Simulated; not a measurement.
All-electron atom: Er III in [Xe] 4f12.

All-electron calculation, Dirac Kohn-Sham, Wu-Cohen GGA, spin-unpolarised, spherical densities, point nucleus; open shells fill j = l - 1/2 first. Program: a radial shooting solver on a logarithmic mesh with Libxc functionals.

Energy parts (eV):
| part | energy |
|---|---|
| total | -356416.25 |
| kinetic | 393468.62 |
| electron-nucleus | -881082.41 |
| Hartree | 138761.38 |
| exchange-correlation | -7563.85 |

Orbitals (lengths in bohr, moments of r in powers of bohr; r(90%) holds 90 % of the orbital's charge):
orbital  occ.  eigenvalue (eV)   <1/r>      <r^2>  r(90%)  small-component weight
1s1/2       2        -57317.66   77.58  0.0005679  0.0369                6.48e-02
2s1/2       2        -9635.148   18.65   0.008776   0.134                1.45e-02
2p1/2       2        -9178.487   18.63   0.006329   0.118                1.45e-02
2p3/2       4        -8261.447   16.15   0.007548   0.128                1.33e-02
3s1/2       2        -2169.473   6.826    0.05795   0.331                4.66e-03
3p1/2       2        -1969.034   6.742    0.05363   0.323                4.60e-03
3p3/2       4        -1776.453   6.109    0.06047   0.342                4.26e-03
3d3/2       4        -1433.413   5.995    0.04764   0.314                4.15e-03
3d5/2       6        -1391.326   5.841    0.04953   0.319                4.05e-03
4s1/2       2        -439.1232   2.856     0.2918   0.731                1.50e-03
4p1/2       2        -359.0421   2.746     0.3048   0.753                1.42e-03
4p3/2       4        -315.6784   2.527     0.3429   0.799                1.29e-03
4d3/2       4        -183.8657   2.305     0.3877   0.869                1.11e-03
4d5/2       6        -175.9910   2.251     0.4029   0.886                1.07e-03
4f5/2       6         -17.9907   1.663     0.8935    1.42                6.39e-04
4f7/2       6         -16.9054   1.633     0.9435    1.46                6.22e-04
5s1/2       2         -66.2390   1.065      1.769    1.81                3.01e-04
5p1/2       2         -44.6403  0.9336      2.266    2.08                2.36e-04
5p3/2       4         -39.2321  0.8571      2.625    2.24                2.04e-04

The highest occupied level is 4f7/2 at -16.905 eV. Summed over all electrons, <r^2> = 37.14 bohr^2, which gives a Langevin (diamagnetic) susceptibility term of -29.4 x 10^-6 cm^3/mol. For comparison, the ionisation energy in NIST's Atomic Spectra Database is 22.70 eV (semi-empirical). In exact Kohn-Sham theory the highest level is minus the ionisation energy, but local and semilocal functionals leave it too shallow, through self-interaction and a potential that decays too fast; potentials with the right tail come closer. The density falls to 0.001 e/bohr^3 at r = 3.34 bohr.

Beside tabulated values, note that spin-unpolarised runs miss the spin-polarisation part of the exchange energy of open shells.

The run behind this took 0.24 s of wall time on one thread (processor not recorded).
